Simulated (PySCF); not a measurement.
Compound: trimethyl phosphate, C3H9O4P.
SMILES: `COP(=O)(OC)OC`

Torsions of this conformer, `[CH3:1][O:2][P:3](=[O:4])([O:5][CH3:6])[O:7][CH3:8]`: C1–O2–P3–O4 -42°, O2–P3–O5–C6 81°, O2–P3–O7–C8 -170°.

The closed-shell ground state was solved at several levels (PySCF, density fitting, gas phase, non-relativistic). One conformer (not necessarily the lowest) at the PBE0-D3(BJ)/def2-SVP geometry, without solvent, vibrations or thermal averaging.

| level | basis functions | total energy (Eh) | HOMO (eV) | LUMO (eV) | gap (eV) | dipole (D) |
| --- | --- | --- | --- | --- | --- | --- |
| BHandHLYP/pcSseg-1 | 188 | -761.7651 | -9.90 | 2.12 | 12.02 | 0.77 |
| LDA/pcSseg-1 | 188 | -757.5103 | -6.90 | 0.07 | 6.97 | 0.74 |
| PBE0/pcSseg-1 | 188 | -761.4039 | -8.34 | 1.35 | 9.69 | 0.77 |
| B3LYP/pcSseg-1 | 188 | -762.0224 | -8.04 | 1.03 | 9.07 | 0.79 |

Task: What might B97-2/pcSseg-1 (188 basis functions) give for the same quantities?

Result: Total energy -761.8627 Eh, HOMO -8.05 eV, LUMO 1.35 eV, gap 9.40 eV, dipole 0.78 D.

Task: Over all these levels, which gives the widest orbital gap and which the narrowest?

Result: BHandHLYP/pcSseg-1 (global hybrid, 50 % exact exchange) has the widest, 12.02 eV, and LDA/pcSseg-1 (LDA) the narrowest, 6.97 eV. From the narrowest to the widest the HOMO moves by -3.00 eV and the LUMO by +2.05 eV.

Task: In the pcSseg-1 basis, how does the gap go with the fixed share of exact exchange?

Result: LDA (0 %) 6.97 eV; B3LYP (20 %) 9.07 eV; B97-2 (21 %) 9.40 eV; PBE0 (25 %) 9.69 eV; BHandHLYP (50 %) 12.02 eV. Each rise in the share widens the gap here.

Task: How far do the dipole and the HOMO energy spread over the levels?

Result: The dipole runs from 0.74 to 0.79 D (mean 0.77 D) and the HOMO from -9.90 to -6.90 eV.

Wall-clock times with 17 atoms in the input: BHandHLYP/pcSseg-1 NMR shielding, 19 s; PBE0/pcSseg-1 NMR shielding, 19 s; B97-2/pcSseg-1 NMR shielding, 20 s; B3LYP/pcSseg-1 NMR shielding, 20 s; LDA/pcSseg-1 NMR shielding, 24 s. They ran on one thread of Arm Neoverse V2. The times give a sense of scale, and aren't a controlled comparison. The hosts were shared with other jobs.
